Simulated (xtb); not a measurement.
xtb was given this input:
```
$ xtb mol.xyz --gfn 1 --chrg 1 --uhf 1 --json

# file mol.xyz
5

C     -0.00131604     0.04523262    -1.08238306
Cl     0.00077875    -0.02676598     0.64048998
H     -0.03211593     1.09416315    -1.42147319
H      0.90873300    -0.42897516    -1.48626886
H     -0.88195964    -0.48156210    -1.48628921
```

Question: What does this run give for the Mulliken partial charges in atom order, total energy?

Answer: 
```
Property                                                              Value
-----------------------------  --------------------------------------------
partial charges in atom order  C1 0.03, Cl2 0.53, H3 0.15, H4 0.15, H5 0.15
total energy                                                   -7.394156 Ha
```
